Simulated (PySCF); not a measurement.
Match the calculated data to a structure.

All candidates are C6H7NS.

- 1H NMR: chemical shifts (computed TMS as zero) by class: 8.74 (2 H), 7.00 (2 H), 2.41 (3 H) ppm [GIAO PBE0/pcSseg-1]
- UV, strongest line: among the 8 lowest singlet transitions: S8 at 6.80 eV (182 nm, f = 0.324) [TDDFT wB97X-D/def2-SVPD]
- Triplet: lowest triplet excitation (Tamm–Dancoff): 4.08 eV [TDA wB97X-D/def2-SVPD]
- 13C NMR: chemical shifts (computed TMS as zero) by class: 158.6 (1 C), 155.0 (2 C), 122.6 (2 C), 17.8 (1 C) ppm [GIAO PBE0/pcSseg-1]
- Polarisability: 96.4 au [wB97X-D/def2-SVPD]
- Rotational structure: rotational constants A, B, C: 4.451, 1.172, 0.933 GHz [GFN2-xTB]

The electronic properties come from PySCF, for the isolated species, density fitting. Levels stand in brackets. One conformer (not necessarily the lowest) at the GFN2-xTB geometry, without solvent, vibrations or thermal averaging. NMR classes are plain means over equivalent atoms (diastereotopic ones count apart unless rotation or inversion swaps them), as if these changed places fast.

Question: Which candidate is it?
A. `N#CC1(S)CC=CC1`
B. `C=Nc1cscc1C`
C. `Nc1ccc(S)cc1`
D. `CSc1ccncc1`
E. `Nc1ccccc1S`

Answer: D. It is `CSc1ccncc1`. Numbering: `[CH3:1][S:2][c:3]1[cH:4][cH:5][n:6][cH:7][cH:8]1`. Its formula, C6H7NS, gives 4 degrees of unsaturation: 1 ring and 3 π bonds in the structure found (Kekulé form). 6 carbons fall into 4 classes; from least to most shielded: substituted aromatic carbon [C3] (158.6 ppm), aromatic CH next to a ring nitrogen [C5/C7] (155.0 ppm, 2 C), aromatic CH carbon [C4/C8] (122.6 ppm, 2 C, up to 5.3 ppm apart in this geometry), S-methyl carbon [C1] (17.8 ppm). Hydrogen classes from least to most shielded: 2 H on 2 like atoms (aromatic CH next to a ring nitrogen), C5/C7 (8.74 ppm), 2 H on 2 aromatic CH carbons, C4/C8 (7.00 ppm), 3 H on an S-methyl carbon, C1 (2.41 ppm). The optimised geometry has point group Cs and is an asymmetric top.

The others, at the same levels:
- `Nc1ccc(S)cc1` fails: its computed 13C shifts are 148.7 (1 C), 132.0 (2 C), 127.4 (1 C), 117.6 (2 C) ppm, 1H shifts are 7.07 (2 H), 6.59 (2 H), 3.30 (1 H), 3.24 (2 H) ppm and rotational constant A is 5.565 GHz (against 4.451 GHz).
- `C=Nc1cscc1C` fails: it has 6 carbon classes against 4; its computed 13C shifts are 155.9 (1 C), 152.3 (1 C), 141.9 (1 C), 128.7 (1 C), 115.3 (1 C), 16.9 (1 C) ppm, 1H shifts are 7.90 (1 H), 7.29 (1 H), 6.82 (1 H), 6.62 (1 H), 2.44 (3 H) ppm and rotational constant A is 2.731 GHz (against 4.451 GHz).
- `N#CC1(S)CC=CC1` fails: its computed 13C shifts are 134.8 (2 C), 128.8 (1 C), 56.1 (2 C), 37.2 (1 C) ppm, 1H shifts are 5.79 (2 H), 3.55 (2 H), 3.42 (1 H), 3.07 (2 H) ppm and rotational constant A is 2.371 GHz (against 4.451 GHz).
- `Nc1ccccc1S` fails: it has 6 carbon classes against 4; its computed 13C shifts are 151.0 (1 C), 138.8 (1 C), 134.0 (1 C), 123.1 (1 C), 119.2 (1 C), 117.5 (1 C) ppm, 1H shifts are 7.73 (1 H), 7.37 (1 H), 6.94 (1 H), 6.84 (1 H), 3.68 (2 H), 2.75 (1 H) ppm and rotational constant A is 2.959 GHz (against 4.451 GHz).

Each candidate is one conformer, not necessarily the lowest. Dipoles, sizes and rotational constants follow the conformer. The torsions of the flexible species, by atom-mapped SMILES:
- `[CH3:1][S:2][c:3]1[cH:4][cH:5][n:6][cH:7][cH:8]1`: C1–S2–C3–C4 179°
- `[NH2:1][c:2]1[cH:3][cH:4][c:5]([SH:6])[cH:7][cH:8]1`: H–N1–C2–C3 22°, H–N1–C2–C3 162°, H–S6–C5–C4 1°
- `[CH2:1]=[N:2][c:3]1[cH:4][s:5][cH:6][c:7]1[CH3:8]`: C1–N2–C3–C4 36°
- `[NH2:1][c:2]1[cH:3][cH:4][cH:5][cH:6][c:7]1[SH:8]`: H–N1–C2–C3 -18°, H–N1–C2–C3 -153°, H–S8–C7–C6 -133°

The conformers of `N#CC1(S)CC=CC1` aren't listed.

Run times: 10 timed runs behind this (inputs of 15 atoms) took 19 s to 1.8 min of wall time each (median 50 s), on one thread of Arm Neoverse N1 or Intel Xeon Platinum 8488C (where recorded). For example: PBE0/pcSseg-1 NMR shielding (5 runs), 19 to 90 s each; TDDFT wB97X-D/def2-SVPD, 58 s; TDDFT PBE0/def2-SVPD (2 runs), 35 s to 1.8 min each. This isn't a like-for-like benchmark. Some hosts were shared with other jobs.
